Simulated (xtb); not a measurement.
Someone meant to run GFN2-xTB with ALPB(water) (xtb) on C3H9S, charge +1, singlet, at a GFN2-xTB geometry.

xtb was given this input:
```
$ xtb mol.xyz --gfn 2 --chrg 2 --uhf 0 --alpb water --json

# file mol.xyz
13

C     -0.32699695     1.59266303    -0.02416814
S     -0.12707996    -0.11706004     0.53302143
C      1.56698729    -0.43396355    -0.01769474
C     -1.04842027    -0.98223421    -0.76165445
H     -0.05112509     1.69483052    -1.06929569
H      0.30089571     2.22944413     0.59322410
H     -1.36509273     1.88020121     0.11932921
H      1.69089796    -0.16919250    -1.06334168
H      1.78324231    -1.48862275     0.13008982
H      2.24278175     0.15156102     0.59986122
H     -0.71466601    -0.67347343    -1.74761082
H     -0.89831297    -2.05076003    -0.63268579
H     -2.10476197    -0.75981919    -0.63680928
```

What the program printed (banner, timings and long lists left out):

```
   ID    Z sym.   atoms
    1    6 C      1, 3, 4
    2   16 S      2
    3    1 H      5-13

           -------------------------------------------------
          |                Calculation Setup                |
           -------------------------------------------------

           -------------------------------------------------
          |                 G F N 2 - x T B                 |
           -------------------------------------------------

      * Solvation model:               ALPB
        Solvent                        water
        Parameter file                 internal GFN2-xTB/ALPB
        Dielectric constant                8.0200E+01
        Reference state                gsolv [1 M gas/solution]
        Free energy shift                  1.0808E-03 Eh       6.7819E-01 kcal/mol
        Temperature                        2.9815E+02 K
        Density                            1.0000E+00 kg/L
        Solvent mass                       1.8000E+01 g/mol
        Interaction kernel             P16
        Born radius scaling (c1)           1.4744E+00
        Born radii integrator          GBOBC
        Born offset                        0.0000E+00 a0       0.0000E+00 AA
        H-bond correction              true
        Ion screening                  false
        Surface tension                    1.0000E-05 Eh       1.5569E+01 dyn/cm
        Grid points                               230 per atom

          ...................................................
          :                      SETUP                      :
          :.................................................:
          :  # basis functions                  31          :
          :  # atomic orbitals                  30          :
          :  # shells                           18          :
          :  # electrons                        25          :
          :  max. iterations                   250          :
          :  Hamiltonian                  GFN2-xTB          :
          :  restarted?                      false          :
          :  GBSA solvation                   true          :
          :  PC potential                    false          :
          :  electronic temp.          300.0000000     K    :
          :  accuracy                    1.0000000          :
          :  -> integral cutoff          0.2500000E+02      :
          :  -> integral neglect         0.1000000E-07      :
          :  -> SCF convergence          0.1000000E-05 Eh   :
[...]
         :: total energy             -13.428909440154 Eh    ::
[...]
    11   1 H        0.925     0.253     0.865     1.454
    12   1 H        0.925     0.182     1.192     1.707
    13   1 H        0.925     0.182     1.192     1.707

 Mol. C6AA /au·bohr⁶  :       1214.373139
 Mol. C8AA /au·bohr⁸  :      34885.565540
 Mol. α(0) /au        :         53.835866

Wiberg/Mayer (AO) data.
largest (>0.10) Wiberg bond orders for each atom

 ---------------------------------------------------------------------------
     #   Z sym  total        # sym  WBO       # sym  WBO       # sym  WBO
 ---------------------------------------------------------------------------
     1   6 C    3.867 --     2 S    1.000     6 H    0.941     7 H    0.940
                             5 H    0.837
     2  16 S    3.263 --     4 C    1.000     3 C    1.000     1 C    1.000
     3   6 C    3.867 --     2 S    1.000     9 H    0.941    10 H    0.941
                             8 H    0.836
     4   6 C    3.867 --     2 S    1.000    13 H    0.940    12 H    0.940
                            11 H    0.836
     5   1 H    0.932 --     1 C    0.837
     6   1 H    0.967 --     1 C    0.941
     7   1 H    0.967 --     1 C    0.940
     8   1 H    0.932 --     3 C    0.836
     9   1 H    0.967 --     3 C    0.941
    10   1 H    0.967 --     3 C    0.941
    11   1 H    0.932 --     4 C    0.836
    12   1 H    0.967 --     4 C    0.940
    13   1 H    0.967 --     4 C    0.940
 ---------------------------------------------------------------------------

Topologies differ in total number of bonds
Writing topology from bond orders to xtbtopo.mol

molecular dipole:
                 x           y           z       tot (Debye)
 q only:        0.152       0.140      -0.640
   full:        0.091       0.083      -0.382       1.019
molecular quadrupole (traceless):
                xx          xy          yy          xz          yz          zz
 q only:        1.995      -0.334       2.047       1.525       1.408      -4.042
  q+dip:        1.372      -0.230       1.407       1.049       0.969      -2.780
   full:        1.463      -0.245       1.501       1.119       1.033      -2.965

           -------------------------------------------------
          | TOTAL ENERGY              -13.428909440154 Eh   |
          | GRADIENT NORM               0.069034185877 Eh/α |
          | HOMO-LUMO GAP               6.318281256308 eV   |
           -------------------------------------------------

normal termination of xtb
```

Q: Diagnose this run.

A: The charge was typed as 2. The run ends without an error, but with the wrong result: -13.42891 Eh against -13.89689 Eh for the correct input (293.7 kcal/mol). Signs: 25 electrons, an odd count that cannot be a singlet; gradient norm 0.069 Eh/bohr in place of 0.005 Eh/bohr. The gap gives no warning (6.32 eV in place of 6.31 eV). Mend: --chrg 1.
```diff
-$ xtb mol.xyz --gfn 2 --chrg 2 --uhf 0 --alpb water --json
+$ xtb mol.xyz --gfn 2 --chrg 1 --uhf 0 --alpb water --json
```
